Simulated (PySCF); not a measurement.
C$_{2}$H$_{3}$AlF$_{3}$N (SMILES CC#N.[F][Al]([F])[F]), singlet, at a GFN2-xTB geometry (such geometries of metal compounds can be far from the true shape), atoms displaced at random by about 0.08 Å a coordinate; B3LYP/STO-3G, gradient (PySCF).

PySCF was given this input:
```python
from pyscf import gto, scf, dft

mol = gto.M(
    atom='''
Al    0.26462895    1.01788640   -0.16853545
F     1.89315448    0.61110212   -0.64511825
F     0.01386855    1.59874716    1.23349291
F    -0.42041794    1.27310212   -1.61703007
C    -1.01527723   -3.13279231    0.54377359
C    -0.63818147   -2.02597672    0.32075333
N    -0.37381605   -0.76814784    0.28285191
H    -1.82846300   -3.11201870    1.67192145
H    -0.40175982   -3.91070261    0.94796003
H    -1.58750090   -3.48232704   -0.12995167
''',
    basis='sto-3g',
    verbose=4,
)

mf = dft.RKS(mol)
mf.xc = 'b3lyp'
mf.kernel()
g = mf.nuc_grad_method()
grad = g.kernel()
```

Output, abridged:

```
PySCF version 2.14.0

[INPUT] verbose = 4
[INPUT] num. atoms = 10
[INPUT] num. electrons = 62
[INPUT] charge = 0
[INPUT] spin (= nelec alpha-beta = 2S) = 0
[INPUT] symmetry False subgroup None
[INPUT] Mole.unit = angstrom
[INPUT] Symbol           X                Y                Z      unit          X                Y                Z       unit  Magmom
[INPUT]  1 Al     0.264628950000   1.017886400000  -0.168535450000 AA    0.500076240131   1.923526521919  -0.318485842780 Bohr   0.0
[INPUT]  2 F      1.893154480000   0.611102120000  -0.645118250000 AA    3.577543478693   1.154815640941  -1.219096810459 Bohr   0.0
[INPUT]  3 F      0.013868550000   1.598747160000   1.233492910000 AA    0.026207761245   3.021194274826   2.330963776493 Bohr   0.0
[INPUT]  4 F     -0.420417940000   1.273102120000  -1.617030070000 AA   -0.794474764454   2.405814335403  -3.055743967486 Bohr   0.0
[INPUT]  5 C     -1.015277230000  -3.132792310000   0.543773590000 AA   -1.918595905207  -5.920119471044   1.027583158872 Bohr   0.0
[INPUT]  6 C     -0.638181470000  -2.025976720000   0.320753330000 AA   -1.205988196072  -3.828541135545   0.606135947242 Bohr   0.0
[INPUT]  7 N     -0.373816050000  -0.768147840000   0.282851910000 AA   -0.706409955467  -1.451589040776   0.534512643710 Bohr   0.0
[INPUT]  8 H     -1.828463000000  -3.112018700000   1.671921450000 AA   -3.455294298901  -5.880863037525   3.159473642286 Bohr   0.0
[INPUT]  9 H     -0.401759820000  -3.910702610000   0.947960030000 AA   -0.759216027655  -7.390156887522   1.791384833734 Bohr   0.0
[INPUT] 10 H     -1.587500900000  -3.482327040000  -0.129951670000 AA   -2.999941923501  -6.580644381767  -0.245573065730 Bohr   0.0

nuclear repulsion = 356.237796858403
number of shells = 26
number of NR pGTOs = 126
number of NR cGTOs = 42
basis = sto-3g
ecp = {}

******** <class 'pyscf.dft.rks.RKS'> ********
method = RKS
initial guess = minao
damping factor = 0
level_shift factor = 0
DIIS = <class 'pyscf.scf.diis.CDIIS'>
diis_start_cycle = 1
diis_space = 8
diis_damp = 0
SCF conv_tol = 1e-09
SCF conv_tol_grad = None
SCF max_cycles = 50
direct_scf = True
direct_scf_tol = 1e-13
XC library pyscf.dft.libxc version 7.1.2
    S. Lehtola, C. Steigemann, M. J. T. Oliveira, and M. A. L. Marques,  SoftwareX 7, 1–5 (2018)
XC functionals = b3lyp
    P. J. Stephens, F. J. Devlin, C. F. Chabalowski, and M. J. Frisch,  J. Phys. Chem. 98, 11623 (1994)
radial grids:
    Treutler-Ahlrichs [JCP 102, 346 (1995); DOI:10.1063/1.469408] (M4) radial grids

becke partition: Becke, JCP 88, 2547 (1988); DOI:10.1063/1.454033
pruning grids: <function nwchem_prune>
grids dens level: 3
symmetrized grids: False
atomic radii adjust function: <function treutler_atomic_radii_adjust>
small_rho_cutoff = 0
Set gradient conv threshold to 3.16228e-05
Initial guess from minao.
tot grids = 133528
init E= -666.396954456195
  HOMO = -0.377138185340828  LUMO = -0.114870489192621  gap/eV = 7.13667
cycle= 1 E= -665.288185263108  delta_E= 1.11  |g|= 0.923  |ddm|= 4.21
  HOMO = 0.1033480617272  LUMO = 0.141073357447219  gap/eV = 1.02656
cycle= 2 E= -657.61869524913  delta_E= 7.67  |g|= 3.26  |ddm|=    6
  HOMO = -0.0316283219790419  LUMO = 0.113255066480109  gap/eV = 3.94248
cycle= 3 E= -665.069741046358  delta_E= -7.45  |g|= 1.37  |ddm|= 5.45
  HOMO = -0.0841160817505755  LUMO = 0.0230190038437463  gap/eV = 2.91529
cycle= 4 E= -665.616841872848  delta_E= -0.547  |g|= 0.374  |ddm|= 1.76
  HOMO = -0.0670219176620677  LUMO = 0.00803277613232389  gap/eV = 2.04234
cycle= 5 E= -665.658791410876  delta_E= -0.0419  |g|= 0.0958  |ddm|= 0.518
  HOMO = -0.0574111563707842  LUMO = -0.0136766338088007  gap/eV = 1.19008
cycle= 6 E= -665.661939050766  delta_E= -0.00315  |g|= 0.0415  |ddm|= 0.382
  HOMO = -0.0656906803083833  LUMO = -0.00373058932975867  gap/eV = 1.68602
cycle= 7 E= -665.662847720599  delta_E= -0.000909  |g|= 0.0132  |ddm|= 0.112
  HOMO = -0.0681508218679417  LUMO = -0.00335839846298858  gap/eV = 1.76309
cycle= 8 E= -665.662905312421  delta_E= -5.76e-05  |g|= 0.00311  |ddm|= 0.0222
  HOMO = -0.0677398687915057  LUMO = -0.00327159651948139  gap/eV = 1.75427
cycle= 9 E= -665.662908317643  delta_E= -3.01e-06  |g|= 0.00084  |ddm|= 0.00615
  HOMO = -0.0678701307432042  LUMO = -0.00325170978388256  gap/eV = 1.75836
cycle= 10 E= -665.662908565915  delta_E= -2.48e-07  |g|= 0.000146  |ddm|= 0.00123
  HOMO = -0.0678926884882031  LUMO = -0.00324191248886496  gap/eV = 1.75924
cycle= 11 E= -665.662908575868  delta_E= -9.95e-09  |g|= 2.97e-05  |ddm|= 0.000348
  HOMO = -0.0678956966725829  LUMO = -0.00324030730919156  gap/eV = 1.75936
cycle= 12 E= -665.662908576303  delta_E= -4.35e-10  |g|= 1.7e-05  |ddm|= 8.97e-05
  HOMO = -0.0679047366065931  LUMO = -0.00323842296234556  gap/eV = 1.75966
Extra cycle  E= -665.662908575958  delta_E= 3.45e-10  |g|= 3.97e-05  |ddm|= 0.000101
converged SCF energy = -665.662908575958

******** <class 'pyscf.grad.rks.Gradients'> for <class 'pyscf.dft.rks.RKS'> ********
unit = Eh/Bohr
grid_response = False
--------------- RKS gradients ---------------
         x                y                z
0 Al    -0.0854098875     0.0442708504     0.0967645774
1 F     0.0426225241    -0.0095697119    -0.0231830092
2 F     0.0171978231    -0.0428323646    -0.0804649913
3 F     0.0199986096    -0.0085764780     0.0072887153
4 C     0.1136553036     0.3090685898    -0.2720978762
5 C    -0.1795523900    -0.5644542053     0.0682868028
6 N     0.0358769832     0.1742539540     0.0010155797
7 H    -0.0436804293    -0.0018610315     0.0735094310
8 H    -0.0321777843     0.0193402373     0.0011451428
9 H     0.1114629590     0.0802569741     0.1276211750
----------------------------------------------
```
